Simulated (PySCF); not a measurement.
**Spinor energies of Sg(72+) (seaborgium, charge +72)**

Start: [Ar] 3d10 4s2 4p4; 4p1/2 filled at m_j = -1/2, +1/2; 4p3/2 filled at m_j = +1/2, +3/2. Calculated with PySCF 2.14 in an uncontracted even-tempered set (15 s from 15 bohr⁻², ratio 2.8; 14 p from 20 bohr⁻², ratio 2.8; 9 d from 35 bohr⁻², ratio 2.8; 4 f from 82 bohr⁻², ratio 3): generalised Hartree-Fock with the X2C-1e Hamiltonian and a Gaussian nucleus; spin-orbit coupling (SO) screened by Boettger's factors.

```csv
spinor shell,electrons,"ε, screened SO (eV)",weight of nominal j (screened SO),"rms radius, screened SO (bohr)"
1s1/2,2,-170660.0,1.000,0.0120
2s1/2,2,-37870.2,1.000,0.0491
2p1/2,2,-36864.2,1.000,0.0404
2p3/2,4,-28887.6,1.000,0.0519
3s1/2,2,-13415.3,1.000,0.125
3p1/2,2,-12971.3,1.000,0.118
3p3/2,4,-10970.8,1.000,0.139
3d3/2,4,-10328.4,1.000,0.119
3d5/2,6,-9956.7,1.000,0.124
4s1/2,2,-6433.6,1.000,0.261
4p1/2,2,-6254.1,1.000,0.251
4p3/2,2,-5581.5,1.000,0.275
```

```json
{"quantity": "E (hartree)", "screened SO": "-35847.02985"}
{"quantity": "M_J", "screened SO": "2"}
{"quantity": "⟨J²⟩", "screened SO": "6.001"}
{"quantity": "⟨L²⟩", "screened SO": "3.613"}
{"quantity": "⟨S²⟩", "screened SO": "1.655"}
```

Each row is a mean over spinors that exchange with the open shell spreads, by up to 27.365 eV (4s1/2).

Breit and QED terms are absent; they matter most for the inner s and p1/2 levels.

Densities and radii are taken from the X2C orbitals without a picture-change correction, which distorts them close to the nucleus.

Cost: the PySCF run behind this needed 19 s of wall time on one thread of Arm Neoverse V1. The host was shared with other jobs, which can slow a run. Work shared with other runs, such as the integrals, isn't counted.
